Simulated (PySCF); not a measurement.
Isomers of C7H15OP, mass 146.086 u with the commonest isotopes. Theory: PBE0/pcSseg-1 in PySCF (dipole) on a GFN2-xTB geometry, gas phase. One conformer each, none proved a minimum here; rigid rotors.

Problem. Order these by radius of gyration √(Σ m r²/M), largest first.
A. `CC(C)(C)[C@@H]1C[P@]1(C)=O`
B. `[CH2:1]=[C:2]([CH3:3])[P:4]([CH3:5])[CH2:6][CH2:7][CH2:8][OH:9]` with C1–C2–P4–C5 11°, C2–P4–C6–C7 150°, P4–C6–C7–C8 58°, C6–C7–C8–O9 57°, C7–C8–O9–H 57°
C. `[CH3:1][CH2:2][P@@:3]1(=[O:4])[CH2:5][CH2:6][CH2:7][C@H:8]1[CH3:9]` with C1–C2–P3–O4 -55°, C2–P3–C5–C6 122°, P3–C5–C6–C7 -36°, C5–C6–C7–C8 52°, C6–C7–C8–C9 -167°
D. `[CH3:1][C@@H:2]1[CH2:3][C@H:4]([CH3:5])[C@@H:6]([CH3:7])[P@H:8]1=[O:9]` with C1–C2–C3–C4 -160°, C2–C3–C4–C5 176°, C3–C4–C6–C7 -161°, C4–C6–P8–O9 -106°

Solution. B (2.364 Å), A (2.133 Å), D (2.103 Å), C (2.042 Å).

Problem. Order these by rotational constant B, largest first.
A. `[CH3:1][CH2:2][P@@:3]1(=[O:4])[CH2:5][CH2:6][CH2:7][C@H:8]1[CH3:9]` with C1–C2–P3–O4 -55°, C2–P3–C5–C6 122°, P3–C5–C6–C7 -36°, C5–C6–C7–C8 52°, C6–C7–C8–C9 -167°
B. `CC(C)(C)[C@@H]1C[P@]1(C)=O`
C. `[CH2:1]=[C:2]([CH3:3])[P:4]([CH3:5])[CH2:6][CH2:7][CH2:8][OH:9]` with C1–C2–P4–C5 11°, C2–P4–C6–C7 150°, P4–C6–C7–C8 58°, C6–C7–C8–O9 57°, C7–C8–O9–H 57°
D. `[CH3:1][C@@H:2]1[CH2:3][C@H:4]([CH3:5])[C@@H:6]([CH3:7])[P@H:8]1=[O:9]` with C1–C2–C3–C4 -160°, C2–C3–C4–C5 176°, C3–C4–C6–C7 -161°, C4–C6–P8–O9 -106°
E. `[CH3:1][P:2]([CH3:3])(=[O:4])[CH:5]1[CH2:6][CH2:7][CH2:8][CH2:9]1` with C1–P2–C5–C6 180°, P2–C5–C6–C7 -111°, C5–C6–C7–C8 -30°, C6–C7–C8–C9 42°, C7–C8–C9–C5 -38°

Solution. D (1317 MHz), A (1178 MHz), E (980.6 MHz), B (929.2 MHz), C (767.9 MHz).

Problem. Order these by rotational constant C, largest first.
A. `[CH3:1][C@@H:2]1[CH2:3][C@H:4]([CH3:5])[C@@H:6]([CH3:7])[P@H:8]1=[O:9]` with C1–C2–C3–C4 -160°, C2–C3–C4–C5 176°, C3–C4–C6–C7 -161°, C4–C6–P8–O9 -106°
B. `[CH2:1]=[C:2]([CH3:3])[P:4]([CH3:5])[CH2:6][CH2:7][CH2:8][OH:9]` with C1–C2–P4–C5 11°, C2–P4–C6–C7 150°, P4–C6–C7–C8 58°, C6–C7–C8–O9 57°, C7–C8–O9–H 57°
C. `CC(C)(C)[C@@H]1C[P@]1(C)=O`
D. `[CH3:1][CH2:2][P@@:3]1(=[O:4])[CH2:5][CH2:6][CH2:7][C@H:8]1[CH3:9]` with C1–C2–P3–O4 -55°, C2–P3–C5–C6 122°, P3–C5–C6–C7 -36°, C5–C6–C7–C8 52°, C6–C7–C8–C9 -167°

Solution. D (986.8 MHz), C (890.0 MHz), A (820.6 MHz), B (652.1 MHz).

| SMILES | point group | Ia (u·Å²) | Ib (u·Å²) | Ic (u·Å²) | κ | μa (D) | μb (D) | μc (D) |
| --- | --- | --- | --- | --- | --- | --- | --- | --- |
| C[C@@H]1C[C@H](C)[C@@H](C)[P@H]1=O | C1 | 292.38 | 383.73 | 615.84 | 0.09 | 1.66 | 3.34 | 1.58 |
| CC(C)(C)[C@@H]1C[P@]1(C)=O | C1 | 217.82 | 543.91 | 567.83 | -0.95 | 0.41 | 3.64 | 0.86 |
| CC[P@@]1(=O)CCC[C@H]1C | C1 | 277.85 | 428.89 | 512.12 | -0.54 | 1.75 | 0.00 | 3.64 |
| CP(C)(=O)C1CCCC1 | C1 | 211.27 | 515.39 | 575.41 | -0.86 | 0.05 | 0.52 | 3.76 |
| C=C(C)P(C)CCCO | C1 | 199.26 | 658.15 | 775.03 | -0.88 | 0.51 | 1.44 | 1.39 |

Cost: 5 timed runs behind this (PBE0/pcSseg-1 NMR shielding; inputs of 24 atoms) took 43 s to 2.1 min of wall time each (median 51 s), on one thread of Arm Neoverse V1 or Arm Neoverse V2 (where recorded). Some hosts were shared, so the times are rough.
